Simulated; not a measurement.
Kinetic energies: the exact non-interacting value of the Kohn-Sham orbitals and orbital-free approximations, as 100 (|E| - |E exact|)/|E exact|, negative where the magnitude is too small. Species: Yb [Xe] 4f14 6s2; Ac+ [Rn] 7s2; Se+ [Ar] 3d10 4s2 4p3; Kr7+ [Ar] 3d10 4s1. All-electron calculation, non-relativistic Kohn-Sham, exchange-only B88, spin-polarised, spherical densities, point nucleus. Program: a radial shooting solver on a logarithmic mesh with Libxc functionals. Every spin shell is full or empty, so the densities are truly spherical. Functionals are evaluated on that one density, not self-consistently.

\begin{tabular}{lrrrr}
functional & Yb & Ac+ & Se+ & Kr7+ \\ \hline
exact (hartree) & 13392.3 & 23722.0 & 2399.66 & 2738.61 \\
Thomas-Fermi & -4.89 & -4.45 & -6.02 & -5.91 \\
von Weizsacker & -62.92 & -65.85 & -52.72 & -53.32 \\
TF + vW & +32.19 & +29.70 & +41.26 & +40.77 \\
TF + vW/5 & +2.52 & +2.38 & +3.44 & +3.43 \\
LC94 & -0.05 & +0.04 & 0.00 & +0.03 \\
APBEK & -0.02 & +0.06 & +0.08 & +0.10 \\
revAPBEK & +0.13 & +0.19 & +0.30 & +0.32 \\
Perdew 92 & -0.76 & -0.64 & -0.75 & -0.71 \\
Thakkar & -0.81 & -0.79 & -0.50 & -0.49 \\
Pearson & -0.94 & -0.79 & -1.13 & -1.10 \\
LKT & +16.69 & +15.30 & +22.27 & +22.02 \\
PG1 & +13.02 & +11.91 & +17.61 & +17.43 \\
Ernzerhof & -0.55 & -0.45 & -0.41 & -0.36 \\
\end{tabular}

Timing: 4 timed runs behind this took 0.11 to 0.22 s of wall time each, on one thread (processor not recorded).
